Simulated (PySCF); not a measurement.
Cartesian coordinates in Å; atom numbers follow the order of the lines, from 1:
```xyz
14

B    -0.521   -0.950   -1.869
O    -0.483   -0.951   -0.194
C    -0.009   -0.048    0.501
C    -0.053   -0.203    1.979
C     0.590    1.178   -0.088
H     0.969   -0.125    2.386
H    -0.626    0.632    2.412
H    -0.506   -1.161    2.260
H    -0.168    1.661   -0.723
H     1.396    0.875   -0.775
H     0.963    1.869    0.675
F     0.796   -0.878   -2.213
F    -1.235    0.173   -2.165
F    -1.133   -2.115   -2.142
```

One averaged value for each set of equivalent atoms, no relativistic terms, a single conformation, isolated molecule. B3LYP/pcSseg-1 with gauge-including orbitals; geometry from PBE0-D3(BJ)/def2-SVP; PySCF 2.14.

Chemical shifts δ = σref − σ; TMS for ¹³C and ¹H; ¹¹B against BF3·OEt2; ¹⁷O vs H2O; ¹⁹F against CFCl3, all at this level.

```
              atoms  nucleus  count  δ (ppm)
H6/H7/H8/H9/H10/H11       ¹H      6     2.68
        F12/F13/F14      ¹⁹F      3   -159.0
              C4/C5      ¹³C      2        ?
                 O2      ¹⁷O      1    532.0
                 B1      ¹¹B      1        ?
                 C3      ¹³C      1    234.3
```

**Question.** Complete the table.

**Answer.** 
- C4/C5: 31.3 ppm, carbon bonded to C, 3 H
- B1: 0.7 ppm, boron bonded to 3 F, O

Shifts are as computed. Against solution values, carbons near 30 ppm lie about +2 ppm off and those near 130 ppm about +6 ppm. Of 1309 compounds with measured shifts, 239 miss one by over three times the rms of a fit or turn the order of signals round; such compounds aren't used in these exercises. Unscaled 19F shifts against computed CFCl3 carry errors that often reach 10 to 50 ppm. Unscaled 17O shifts of doubly bonded oxygen tend to come out too high, by tens of ppm or more. Experimental scales use liquid or dissolved standards, which lie at an offset from isolated H2O (liquid H2O: subtract about 36 ppm).

Timing: the B3LYP/pcSseg-1 NMR shielding run behind this (14 atoms in its input) took 45 s of wall time on one thread of Intel Xeon at 2.5 GHz, with a peak memory of 1 GiB. The host was shared with other jobs.
